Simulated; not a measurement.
Reactions of `[SiH3]OC[SiH2]Cl`.

Isolated molecules relaxed with PBE0-D4/def2-TZVP; ΔE leaves out vibrations. CCSD(T)/CBS is the MP2 limit (def2-TZVPP, def2-QZVPP) plus CCSD(T) − MP2 in def2-TZVPP, frozen cores. This one scheme is used for every species. Functionals use def2-TZVPP. For Se outer-core shells are correlated without core-valence functions, which leaves a few kJ/mol of doubt a bond. Scalar relativity is left out up to krypton. One conformer a species, not always the lowest. Close contacts that the SMILES don't draw, and that count in the energies: Cl···Al 2.50 Å in `[SiH3][CH2][AlH][SiH2]Cl`.

```
                                                                                  reaction  MP2/CBS(def2) (eV)  PBE-D4 (eV)  B2PLYP (eV)
                       `[SiH3]OC[SiH2]Cl` + `BO[SiH2]C` → `C[SiH2]O[SiH3]` + `BOC[SiH2]Cl`               -0.26        -0.27        -0.27
                                        `[SiH3]OC[SiH2]Cl` + H₂S → `[SiH3]OC[SiH2]S` + HCl                0.39         0.33         0.42
                   `[SiH3]OC[SiH2]Cl` + `C[SiH](N)Cl` → `C[SiH](Cl)N[SiH2]Cl` + `CO[SiH3]`               -0.87        -0.75        -0.81
                                                   `[SiH3]OC[SiH2]Cl` → `[SiH3]CO[SiH2]Cl`               -0.12        -0.14        -0.12
                                                   `[SiH3]OC[SiH2]Cl` → `CO[SiH2][SiH2]Cl`                0.01        -0.16        -0.03
`[SiH3]OC[SiH2]Cl` + `C=[CH][AlH][CH2][SiH3]` → `[SiH3][CH2][AlH][SiH2]Cl` + `C=CCO[SiH3]`                0.30         0.03         0.30
                                                  `[SiH3]OC[SiH2]Cl` → `C[SiH2][SiH](O)Cl`               -1.28        -1.37        -1.18
                              `[SiH3]OC[SiH2]Cl` + `B[SeH]` → `B[Se][SiH2]Cl` + `CO[SiH3]`               -0.79        -0.70        -0.68
                     `[SiH3]OC[SiH2]Cl` + `CN[SiH2]F` → `CN([SiH3])[SiH2]F` + `OC[SiH2]Cl`                0.37         0.31         0.44
                         `[SiH3]OC[SiH2]Cl` + `[SiH3]CS` → `[SiH3]C[SiH2]Cl` + `[SiH3]OCS`               -0.37        -0.37        -0.35
```

(1) Give the CCSD(T)/CBS values in the same order. (Estimate.)

Largest T1 diagnostic: 0.013, for `B[SeH]`.

Answers

(1) Computed: -0.27, 0.39, -0.84, -0.12, -0.04, 0.24, -1.25, -0.71, 0.37, -0.36 eV.

Wall times of runs on species here (2 to 14 atoms): PBE-D4/def2-TZVPP single point (24 runs), 0.2 to 6 s each on 2 to 4 threads, plus one NVIDIA H100 GPU for one of the runs; CCSD(T)/def2-QZVPP single point (4 runs), 0.95 s to 3.2 min each on 2 threads, plus one NVIDIA H100 GPU for one of the runs; PBE0-D4/def2-TZVP relaxation (24 runs), 0.6 s to 3.7 min each on 2 to 4 threads, plus one NVIDIA H100 GPU for 2 of the runs; PBE0-D4/def2-TZVP vibrational analysis (16 runs), 1.5 s to 6.1 min each on 2 to 4 threads, plus one NVIDIA H100 GPU for one of the runs. They ran on various AMD EPYC, Arm Neoverse and Intel Xeon processors (where recorded). Some hosts and some GPUs were shared with other jobs. The program was a development build.
